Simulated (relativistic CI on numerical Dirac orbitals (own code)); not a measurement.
# Radial parameters of Bk⁵⁺

These numbers are calculated, not measured: Dirac-Coulomb-Breit CI, KLI orbitals optimised for each configuration, a model potential for QED, valence Slater integrals scaled by 0.85, P86 correlation energy added to each configuration (own radial code, finite nucleus).

Slater integrals F^k, G^k are unscaled and averaged over j, outside the closed core [Xe] 4f14 5d10 6p6; ζ comes from projecting the Hamiltonian with its Breit term on Σ l·s of the shell.

- 5f6 6s2: F^2(5f,5f) = 92915, F^4(5f,5f) = 61162, F^6(5f,5f) = 45076, ζ(5f) = 3657.4 cm⁻¹; <r>(5f) = 1.081, <r^2>(5f) = 1.377 (bohr units).
- 5f5 6s2 7s: F^2(5f,5f) = 95794, F^4(5f,5f) = 63283, F^6(5f,5f) = 46729, ζ(5f) = 3872.6, G^3(5f,7s) = 6180.9 cm⁻¹; <r>(5f) = 1.053, <r^2>(5f) = 1.3, <r>(7s) = 2.647, <r^2>(7s) = 7.743 (bohr units).
- 5f5 6s2 7p: F^2(5f,5f) = 96025, F^4(5f,5f) = 63455, F^6(5f,5f) = 46862, ζ(5f) = 3873.9, F^2(5f,7p) = 17944, G^2(5f,7p) = 4631.8, G^4(5f,7p) = 4324.1, ζ(7p) = 17943 cm⁻¹; <r>(5f) = 1.051, <r^2>(5f) = 1.293, <r>(7p) = 3.138, <r^2>(7p) = 10.9 (bohr units).

Averages of the first 5 configurations, taken without configuration mixing, which lowers the lowest level and can move excited configurations by several eV; other configurations of the list can lie among them:

| Configuration | Parity | States | Average energy above the lowest level (eV) |
| --- | --- | --- | --- |
| 5f6 6s2 | even | 3003 | 9.2 |
| 5f5 6s2 7s | odd | 4004 | 33.0 |
| 5f5 6s2 7p | even | 12012 | 42.4 |
| 5f5 6s2 8s | odd | 4004 | 53.9 |
| 5f7 6s | odd | 6864 | 63.4 |

Time and hardware: the run behind this took 2.2 s on one thread (processor not recorded).
